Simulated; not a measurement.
Reactions of C$_{2}$H$_{7}$ClO$_{2}$Si (`CO[Si](C)(O)Cl`).

Isolated molecules relaxed with PBE0-D4/def2-TZVP; ΔE leaves out vibrations. CCSD(T)/CBS is the MP2 limit (def2-TZVPP, def2-QZVPP) plus CCSD(T) − MP2 in def2-TZVPP, frozen cores. Double bonds are as drawn, so ΔE can hold a change between cis and trans. Elements past krypton have def2 core potentials. For Ga, Ge, In outer-core shells are correlated without core-valence functions, which leaves a few kJ/mol of doubt a bond. Scalar relativity is left out up to krypton. One conformer a species, not always the lowest.

Q: Order these by ΔE at CCSD(T)/CBS, lowest first. (Best estimate.)
A. `CO[Si](C)(O)Cl` + `O=[CH][GeH3]` → `CO[SiH](C)Cl` + `O=[C](O)[GeH3]`
B. `CO[Si](C)(O)Cl` + `C=CCC(C)C` → `C=C[Si](O)(Cl)OC` + `CCC(C)C`
C. `CO[Si](C)(O)Cl` + `C[CH2][InH2]` → `CO[SiH](O)Cl` + `C[CH](C)[InH2]`
D. `CO[Si](C)(O)Cl` + `[NH2][GaH][SiH3]` → `CO[Si](O)([SiH3])Cl` + `[CH3][GaH][NH2]`
E. `CO[Si](C)(O)Cl` + `N[Si](N)(N)F` → `CO[Si](C)(N)O` + `N[Si](N)(F)Cl`
F. `CO[Si](C)(O)Cl` + `CC[SiH]` → `CO[SiH](C)O` + `CC[Si]Cl`
G. `CO[Si](C)(O)Cl` + `N#C/C=C/F` → `C[Si](O)(Cl)C#N` + `CO/C=C/F`

A: F (-5.9 kcal/mol), E (+1.1 kcal/mol), B (+3.1 kcal/mol), D (+10.7 kcal/mol), C (+14.3 kcal/mol), A (+18.8 kcal/mol), G (+32.5 kcal/mol).

Largest T1 diagnostic: 0.015, for `O=[C](O)[GeH3]`.

Wall-clock times of runs on species here (7 to 18 atoms): PBE0-D4/def2-TZVPP single point (22 runs), 0.85 to 21 s each on 2 to 4 threads, plus one NVIDIA H100 GPU for 7 of the runs; PBE0-D4/def2-TZVP vibrational analysis (12 runs), 30 s to 10 min each on 2 to 4 threads. They ran on various AMD EPYC, Arm Neoverse and Intel Xeon processors (where recorded). Some hosts and some GPUs were shared, and the program was a development build.
